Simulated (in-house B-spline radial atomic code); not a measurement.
Binding energies in Am⁶²⁺

NIST's tabulated ground configuration is [Ar] 3d10 4s2 4p3; each binding energy is the energy of the ion with one electron taken from that subshell, relaxed, less that of the parent. Method: Dirac-Hartree-Fock, average of configuration, Fermi nucleus of rms radius 5.9048 fm. Calculated with an all-electron radial atomic-structure program (B-spline basis). Energies include first-order Breit, QED and recoil terms.

```
subshell  X-ray name  binding energy (eV)   -ε (eV)  relaxation (eV)
      1s           K               128840  129729.7             63.9
      2s          L1              27625.3   27767.4             23.9
      3s          M1               9756.6    9789.0              4.8
   3d3/2          M4                 7733    7750.0              6.1
   3d5/2          M5               7515.9    7529.2              5.5
      4s          N1               4727.3    4737.3              0.6
      4p        N2,3               4317.9    4324.7              0.5
```

Relaxation = -ε minus the binding energy without Breit, QED and recoil terms.

Task: What does it cost to remove two 4s electrons?

Result: 9542.5 eV, which is 87.84 eV more than the two single binding energies together.

Task: What does it cost to remove two 1s electrons?

Result: 259920 eV, which is 2242 eV more than the two single binding energies together.

Cost: 17 timed runs behind this took 0.4 to 0.87 s of wall time each (median 0.44 s), on one thread (processor not recorded).
